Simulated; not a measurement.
Program: an electronic-structure code.

input.yaml

```yaml
crystal:
  periodic: [false, false, false]
  atoms:
    - { symbol: C, position_ang: [-0.614764, 1.189152, 1.834721] }
    - { symbol: Si, position_ang: [0.867527, 0.420506, 0.910627] }
    - { symbol: Al, position_ang: [0.189181, -0.736335, -1.18283] }
    - { symbol: O, position_ang: [0.946494, -1.585904, -2.509621] }
    - { symbol: Ga, position_ang: [-0.90713, -1.733578, -3.063325] }
    - { symbol: H, position_ang: [-1.354265, 0.412337, 2.116343] }
    - { symbol: H, position_ang: [-0.267835, 1.689172, 2.762326] }
    - { symbol: H, position_ang: [-1.129219, 1.94409, 1.206174] }
    - { symbol: H, position_ang: [1.57119, -0.582523, 1.796651] }
    - { symbol: H, position_ang: [1.876452, 1.490359, 0.559532] }
    - { symbol: H, position_ang: [-1.177619, -2.507287, -4.430609] }
basis:
  gaussian: { orbitals: def2-SVP }
hamiltonian:
  xc: revpbe
neb:
  order_check: false
  images: 5
  f_tol: 0.05
  max_iterations: 8
  spring: { min: 2.0, max: 10.0 }
  final_atoms:
    - { symbol: C, position_ang: [-0.58117484, 1.10410689, 1.67703047] }
    - { symbol: Si, position_ang: [1.32911443, 0.81514953, 1.33435014] }
    - { symbol: Al, position_ang: [0.51370934, -0.50367446, -0.74376422] }
    - { symbol: O, position_ang: [1.13135237, -1.40845032, -2.1109912] }
    - { symbol: Ga, position_ang: [-0.74970851, -1.56400275, -2.46647382] }
    - { symbol: H, position_ang: [-1.35292409, 0.6877168, 0.99478953] }
    - { symbol: H, position_ang: [-0.78468396, 0.70679863, 2.69457191] }
    - { symbol: H, position_ang: [-0.73261017, 2.20407809, 1.72129614] }
    - { symbol: H, position_ang: [1.21158557, -0.76838844, 0.92301515] }
    - { symbol: H, position_ang: [1.27369115, 1.09147468, -0.28076119] }
    - { symbol: H, position_ang: [-1.2583393, -2.36481965, -3.74307391] }
  initial_path: idpp
  optimiser: bfgs
```

Run as:

```bash
$ dft run input.yaml --threads 2 --pin off --max-ram 3072MiB --backend cpu --events-out ev --progress --plain --runs-dir out
```

What happens when this is run?

The program refused the input.

```
Error: YAML parse error: error: line 38 column 14: unknown variant `bfgs`, expected one of quadratic_models, fire, lbfgs
  --> <input>:38:14
   |
36 |     - { symbol: H, position_ang: [-1.2583393, -2.36481965, -3.74307391] }
37 |   initial_path: idpp
38 |   optimiser: bfgs
   |              ^ unknown variant `bfgs`, expected one of quadratic_models, fire, lbfgs
```

The revPBE/def2-SVP path search behind this (11 atoms in its input) lasted 0.02 s of wall time on 2 threads of Arm Neoverse V1. The host was shared, and the program was a development build.
